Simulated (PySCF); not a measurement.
## `CC[C@H]1CO[Si@H](P)O1`, C$_{4}$H$_{11}$O$_{2}$PSi

Molfile (atoms numbered from 1):
```
C4H11O2PSi
     RDKit          3D

 19 19  0  0  0  0  0  0  0  0999 V2000
   -2.3365   -0.4620   -1.1647 C   0  0  0  0  0  0  0  0  0  0  0  0
   -1.6923    0.0075    0.1333 C   0  0  0  0  0  0  0  0  0  0  0  0
   -0.4359    0.8359   -0.1295 C   0  0  1  0  0  0  0  0  0  0  0  0
    0.2539    1.2486    1.1881 C   0  0  0  0  0  0  0  0  0  0  0  0
    1.3042    0.3608    1.4359 O   0  0  0  0  0  0  0  0  0  0  0  0
    1.5934   -0.5959    0.1378 Si  0  0  2  0  0  4  0  0  0  0  0  0
    3.6270   -0.2978   -0.7062 P   0  0  0  0  0  0  0  0  0  0  0  0
    0.5003    0.0911   -0.8616 O   0  0  0  0  0  0  0  0  0  0  0  0
   -1.6127   -1.0154   -1.7571 H   0  0  0  0  0  0  0  0  0  0  0  0
   -3.1879   -1.1052   -0.9568 H   0  0  0  0  0  0  0  0  0  0  0  0
   -2.6784    0.3906   -1.7474 H   0  0  0  0  0  0  0  0  0  0  0  0
   -2.3980    0.6148    0.7035 H   0  0  0  0  0  0  0  0  0  0  0  0
   -1.4067   -0.8545    0.7394 H   0  0  0  0  0  0  0  0  0  0  0  0
   -0.6894    1.7165   -0.7299 H   0  0  0  0  0  0  0  0  0  0  0  0
   -0.4447    1.2075    2.0272 H   0  0  0  0  0  0  0  0  0  0  0  0
    0.6643    2.2603    1.1138 H   0  0  0  0  0  0  0  0  0  0  0  0
    1.1911   -1.9575    0.5071 H   0  0  0  0  0  0  0  0  0  0  0  0
    4.2329   -1.1096    0.2332 H   0  0  0  0  0  0  0  0  0  0  0  0
    3.5057   -1.3265   -1.6205 H   0  0  0  0  0  0  0  0  0  0  0  0
  1  2  1  0
  2  3  1  0
  3  4  1  0
  4  5  1  0
  5  6  1  0
  6  7  1  0
  6  8  1  0
  8  3  1  0
  1  9  1  0
  1 10  1  0
  1 11  1  0
  2 12  1  0
  2 13  1  0
  3 14  1  6
  4 15  1  0
  4 16  1  0
  6 17  1  1
  7 18  1  0
  7 19  1  0
M  END
```

Level of theory: TDDFT B3LYP/def2-SVPD circular dichroism and optical rotation, one conformer, gas phase in PySCF. Geometry: GFN2-xTB.

The molecule is flexible and this is one conformer; a measurement averages over conformers. States above about 7.2 eV (minus the energy of the highest occupied orbital) lie near or above the ionisation threshold and depend on the basis.

(1) Assign R or S to each stereocentre.

(2) List the lowest 12 singlet excitations with oscillator and rotatory strengths.

Answers

(1) C3 S, Si6 S.

(2) Rotatory strengths R in 10⁻⁴⁰ esu² cm², velocity form and length form (origin at the centre of mass); f in length form.
```
state  E (eV)  λ (nm)      f  R (velocity)  R (length)                                    main
    1    6.12     203  0.002          -3.0        -2.8        HOMO→LUMO+1 0.54, HOMO→LUMO 0.44
    2    6.55     189  0.025          -6.2        -5.7        HOMO→LUMO 0.44, HOMO→LUMO+1 0.38
    3    6.84     181  0.012         +10.2       +10.3    HOMO−1→LUMO+1 0.45, HOMO−1→LUMO 0.39
    4    6.93     179  0.067          -5.8        -5.2    HOMO−1→LUMO 0.57, HOMO−1→LUMO+1 0.23
    5    6.97     178  0.209         -21.5       -23.4    HOMO→LUMO+2 0.48, HOMO−1→LUMO+1 0.26
    6    7.05     176  0.034         +40.8       +40.5      HOMO→LUMO+4 0.53, HOMO→LUMO+3 0.32
    7    7.17     173  0.004         -17.4       -16.6    HOMO−2→LUMO+1 0.46, HOMO−2→LUMO 0.44
    8    7.34     169  0.083          -3.1        -2.5    HOMO−2→LUMO 0.45, HOMO−2→LUMO+1 0.40
    9    7.40     168  0.027          +4.5        +4.3      HOMO→LUMO+3 0.43, HOMO→LUMO+4 0.33
   10    7.46     166  0.019         -10.3       -10.2                      HOMO−1→LUMO+2 0.85
   11    7.66     162  0.018         -13.2       -13.1      HOMO→LUMO+5 0.76, HOMO→LUMO+3 0.08
   12    7.72     161  0.011         -21.3       -21.2  HOMO−1→LUMO+3 0.45, HOMO−1→LUMO+4 0.19
```

Among the states computed, the strongest CD band (largest |R|) is state 6. The largest dissymmetry factor in size, g = 4R/(D+G), with D and G the electric and magnetic dipole strengths, is -0.045 for state 7 (velocity form, f = 0.004), among bands with |R| over 0.5. The mirror image has the same energies and oscillator strengths and all R with the opposite sign.

Run time: the PySCF run behind this (19 atoms in its input) took 2.6 min of wall time on one thread of Arm Neoverse V1, with a peak memory of 1.1 GiB. The host was shared, so the time is rough.
